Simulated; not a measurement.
A nudged elastic band was laid between two geometries of C3H6O2Si (12 atoms, charge 0, multiplicity 1).

Computed with RKS PBE0-D4/6-31G.

```
movable images  : 7
climbing image  : yes
spring          : 5.0 eV/Å²
optimiser       : quadratic models (default)
start path      : through a guess of the saddle point
force threshold : 0.05 eV/Å
iteration limit : 60
end points      : relaxed
```

First end point:

```xyz
12
Properties=species:S:1:pos:R:3
C -1.748 -1.310 0.438
C -0.714 -0.576 0.045
C 0.742 -0.537 0.491
Si 0.947 0.839 -0.834
O 1.257 2.451 -0.388
O -0.783 0.410 -0.984
H -1.636 -2.050 1.221
H -2.720 -1.190 -0.023
H 0.890 -0.233 1.530
H 1.294 -1.462 0.304
H 1.760 0.659 -2.067
H 0.789 2.944 0.300
```

Last end point:

```xyz
12
Properties=species:S:1:pos:R:3
C -1.737 -0.987 0.575
C -0.595 -0.593 0.016
C 0.857 -0.851 0.359
Si 1.337 0.045 -1.347
O 1.113 1.931 -0.502
O -0.522 0.201 -1.155
H -1.731 -1.585 1.478
H -2.692 -0.725 0.136
H 1.206 -0.314 1.249
H 1.122 -1.908 0.457
H 1.589 2.747 -0.719
H 0.130 1.985 -0.513
```

(1) Which bonds break or form, and what moves?

(2) What energy profile does the band end with?

(3) What is the geometry of the highest image?

(4) What are the harmonic wavenumbers there?

Results:

(1) Bonds broken: Si4–H11. Bonds formed: O5–H11.

(2) It converged. The highest image is number 4 of 0 to 8, 2.67 eV above the first end and 1.58 eV above the last; the last end lies 1.08 eV above the first. A vibrational analysis at the climbing image gives one clearly imaginary mode, 1425i cm⁻¹: a first-order saddle point. The orbitals stay closed-shell, which can raise the energy where a bond breaks towards radicals; this wasn't checked here. Limits of this set-up: no polarisation functions.

| image | path coordinate (Å) | energy (eV) | Si4–H11 (Å) | O5–H11 (Å) |
| --- | --- | --- | --- | --- |
| 0 | 0.00 | 0.00 | 1.49 | 2.51 |
| 1 | 0.49 | 0.04 | 1.49 | 2.48 |
| 2 | 0.97 | 0.40 | 1.49 | 2.27 |
| 3 | 1.46 | 1.58 | 1.52 | 1.83 |
| 4 | 1.95 | 2.67 | 1.66 | 1.34 |
| 5 | 2.58 | 1.50 | 2.22 | 0.98 |
| 6 | 3.21 | 1.19 | 2.61 | 0.97 |
| 7 | 3.84 | 1.11 | 2.73 | 0.97 |
| 8 | 4.47 | 1.08 | 2.79 | 0.97 |

(3) 
```xyz
12
Properties=species:S:1:pos:R:3
C -1.807 -1.264 0.516
C -0.713 -0.679 0.041
C 0.748 -0.758 0.451
Si 1.078 0.477 -1.015
O 1.364 2.256 -0.391
O -0.702 0.211 -1.066
H -1.752 -1.940 1.360
H -2.775 -1.078 0.066
H 0.978 -0.343 1.437
H 1.192 -1.753 0.362
H 1.738 1.876 -1.625
H 0.728 2.942 -0.102
```

(4) 1425i, 73, 151, 191, 331, 368, 444, 483, 564, 637, 674, 732, 775, 809, 869, 905, 907, 937, 1106, 1143, 1229, 1453, 1472, 1786, 1807, 3117, 3184, 3218, 3317, 3635 cm⁻¹.

Time of the run: 3.9 min on 1 thread of Intel(R) Xeon(R) 6975P-C (Granite Rapids), with other jobs on the host, peak memory 0.17 GiB.
